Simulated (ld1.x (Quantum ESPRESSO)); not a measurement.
## How hard is this lawrencium TM potential?

```json
{"Element": "lawrencium (Lr)", "Generator": "ld1.x (Quantum ESPRESSO) 7.5", "Type": "norm-conserving Troullier–Martins (Kleinman–Bylander form)", "Functional": "PBEsol", "Relativity": "scalar-relativistic", "Frozen core": "[Rn]", "Valence charge": "17", "Reference configuration": "5f13 6d1 7s2 7p1", "Partial waves": "7s (bound): rc 2.10 bohr; 7p (bound): rc 3.45 bohr; 6d (bound): rc 3.00 bohr; 5f (bound): rc 0.95 bohr", "Local potential": "all-electron potential smoothed inside 3.40 bohr (lloc = -1)", "Core correction": "none"}
```

The pseudo-atom Hamiltonian at the reference potential is diagonalised in spherical Bessel functions j_l(qr) that vanish at 20 bohr, with q² up to the cutoff. All-electron valence levels (Ry): 7s -0.5345, 7p -0.1493, 6d -0.3088, 5f -1.4386.

How do the lowest levels (Ry) of each channel move with the cutoff, and are there ghosts?

```csv
cutoff (Ry),s #1,s #2,p #1,d #1,f #1,f #2,Σ f·Δε (mRy)
8,-0.4838,-0.0260,-0.1493,-0.2422,0.0858,0.1981,19984.6
25,-0.5322,-0.0335,-0.1494,-0.3089,0.0858,0.1980,19820.8
50,-0.5342,-0.0338,-0.1494,-0.3090,0.0858,0.1978,19816.6
100,-0.5346,-0.0339,-0.1494,-0.3090,-0.6789,0.0859,9874.4
180,-0.5346,-0.0339,-0.1494,-0.3090,-1.4145,0.0859,311.1
400,-0.5346,-0.0339,-0.1494,-0.3090,-1.4385,0.0859,0.0
```

Result: no extra level below or beside the all-electron valence levels (s, p, d, f tested); 10 mRy is reached at 260 Ry and 1 mRy at over 300 Ry.

Its largest configuration-test error is -1009 meV.

The calculation behind this took 4.9 s of wall time on one thread (processor not recorded).
